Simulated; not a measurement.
Fe3+, configuration [Ne] 3s1.5 3p6 3d5.5 (fractional occupations, a model configuration). Method: scalar-relativistic Kohn-Sham, BLYP, spin-polarised, spherical densities, point nucleus; open shells are filled with parallel spins first; computed with a radial shooting solver on a logarithmic mesh with Libxc functionals.

Normalised radial functions P(r) = r R(r), r in bohr:

r,4s down
0.004819,0.0473
0.006275,0.0588
0.008171,0.0724
0.01064,0.0875
0.01374,0.1028
0.0179,0.1178
0.0233,0.1290
0.0301,0.1322
0.0392,0.1219
0.05104,0.0918
0.06593,0.0389
0.08585,-0.0393
0.1118,-0.1298
0.1456,-0.2060
0.188,-0.2285
0.2448,-0.1619
0.3188,0.0029
0.4118,0.2080
0.5363,0.3604
0.6983,0.3392
0.902,0.1139
1.175,-0.2531
1.529,-0.5969
1.991,-0.7565
2.572,-0.6702
3.35,-0.4136
4.362,-0.1684
5.634,-0.0441
7.337,-0.0060

4s down (empty): eigenvalue -30.844 eV, 3 radial nodes at r = 0.0758, 0.318, 0.985 bohr, <r> = 2.30 bohr, 90 % of the charge inside 3.33 bohr.

Timing: the calculation behind this took 0.21 s on one thread (processor not recorded).
